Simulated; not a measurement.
Species: No54+. Configuration: [Kr] 4d10 4f2.

All-electron calculation, scalar-relativistic Kohn-Sham, exchange-only LDA, spin-polarised, spherical densities, point nucleus; open shells are filled with parallel spins first (spin-orbit coupling, left out, can overturn this in heavy ions). Program: a radial shooting solver on a logarithmic mesh with Libxc functionals.

Energy parts (hartree):
part                   energy
total             -34498.3338
kinetic            43408.1706
electron-nucleus  -84675.7964
Hartree             7201.6927
exchange            -432.4007

Orbitals (lengths in bohr, moments of r in powers of bohr; <r^-3> diverges for s and p1/2; r(max) is where P^2 peaks):
[
 {"orbital": "1s up", "occ.": "1", "eigenvalue (hartree)": "-5626.035", "<r^4>": "1.095e-07", "<r^-3>": "-", "r(max)": "0.006602", "<1/r>": "151.3"},
 {"orbital": "1s down", "occ.": "1", "eigenvalue (hartree)": "-5626.036", "<r^4>": "1.095e-07", "<r^-3>": "-", "r(max)": "0.006602", "<1/r>": "151.3"},
 {"orbital": "2s up", "occ.": "1", "eigenvalue (hartree)": "-1176.608", "<r^4>": "0.00001419", "<r^-3>": "-", "r(max)": "0.04074", "<1/r>": "35.65"},
 {"orbital": "2s down", "occ.": "1", "eigenvalue (hartree)": "-1176.599", "<r^4>": "0.00001419", "<r^-3>": "-", "r(max)": "0.04074", "<1/r>": "35.65"},
 {"orbital": "2p up", "occ.": "3", "eigenvalue (hartree)": "-954.4181", "<r^4>": "0.00001473", "<r^-3>": "74810", "r(max)": "0.03613", "<1/r>": "27.62"},
 {"orbital": "2p down", "occ.": "3", "eigenvalue (hartree)": "-954.4087", "<r^4>": "0.00001473", "<r^-3>": "74810", "r(max)": "0.03613", "<1/r>": "27.62"},
 {"orbital": "3s up", "occ.": "1", "eigenvalue (hartree)": "-378.9386", "<r^4>": "0.0004872", "<r^-3>": "-", "r(max)": "0.1161", "<1/r>": "13.03"},
 {"orbital": "3s down", "occ.": "1", "eigenvalue (hartree)": "-378.7805", "<r^4>": "0.0004867", "<r^-3>": "-", "r(max)": "0.1161", "<1/r>": "13.03"},
 {"orbital": "3p up", "occ.": "3", "eigenvalue (hartree)": "-318.4288", "<r^4>": "0.0006318", "<r^-3>": "19240", "r(max)": "0.1217", "<1/r>": "10.83"},
 {"orbital": "3p down", "occ.": "3", "eigenvalue (hartree)": "-318.2551", "<r^4>": "0.0006310", "<r^-3>": "19250", "r(max)": "0.1217", "<1/r>": "10.84"},
 {"orbital": "3d up", "occ.": "5", "eigenvalue (hartree)": "-275.3996", "<r^4>": "0.0004883", "<r^-3>": "1916", "r(max)": "0.09997", "<1/r>": "9.905"},
 {"orbital": "3d down", "occ.": "5", "eigenvalue (hartree)": "-275.2606", "<r^4>": "0.0004875", "<r^-3>": "1918", "r(max)": "0.09993", "<1/r>": "9.909"},
 {"orbital": "4s up", "occ.": "1", "eigenvalue (hartree)": "-165.2439", "<r^4>": "0.007742", "<r^-3>": "-", "r(max)": "0.2507", "<1/r>": "6.047"},
 {"orbital": "4s down", "occ.": "1", "eigenvalue (hartree)": "-165.0248", "<r^4>": "0.007754", "<r^-3>": "-", "r(max)": "0.2507", "<1/r>": "6.043"},
 {"orbital": "4p up", "occ.": "3", "eigenvalue (hartree)": "-143.9838", "<r^4>": "0.01057", "<r^-3>": "6235", "r(max)": "0.2702", "<1/r>": "5.222"},
 {"orbital": "4p down", "occ.": "3", "eigenvalue (hartree)": "-143.7856", "<r^4>": "0.01059", "<r^-3>": "6224", "r(max)": "0.2703", "<1/r>": "5.217"},
 {"orbital": "4d up", "occ.": "5", "eigenvalue (hartree)": "-127.0773", "<r^4>": "0.01132", "<r^-3>": "609.0", "r(max)": "0.2676", "<1/r>": "4.799"},
 {"orbital": "4d down", "occ.": "5", "eigenvalue (hartree)": "-126.8796", "<r^4>": "0.01135", "<r^-3>": "607.7", "r(max)": "0.2677", "<1/r>": "4.795"},
 {"orbital": "4f up", "occ.": "2", "eigenvalue (hartree)": "-112.2914", "<r^4>": "0.008441", "<r^-3>": "151.6", "r(max)": "0.2195", "<1/r>": "4.511"},
 {"orbital": "4f down", "occ.": "0", "eigenvalue (hartree)": "-112.0517", "<r^4>": "0.008476", "<r^-3>": "151.5", "r(max)": "0.2197", "<1/r>": "4.509"}
]

The highest occupied level is 4f up at -3055.6 eV. Summed over all electrons, <r^2> = 2.042 bohr^2, which gives a Langevin (diamagnetic) susceptibility term of -1.62 x 10^-6 cm^3/mol. The density falls to 0.001 e/bohr^3 at r = 0.81 bohr. For comparison, the ionisation energy in NIST's Atomic Spectra Database is 3050 eV (theoretical). In exact Kohn-Sham theory the highest level is minus the ionisation energy, but local and semilocal functionals leave it too shallow, through self-interaction and a potential that decays too fast; potentials with the right tail come closer.

The calculation behind this needed 0.24 s of wall time on one thread (processor not recorded).
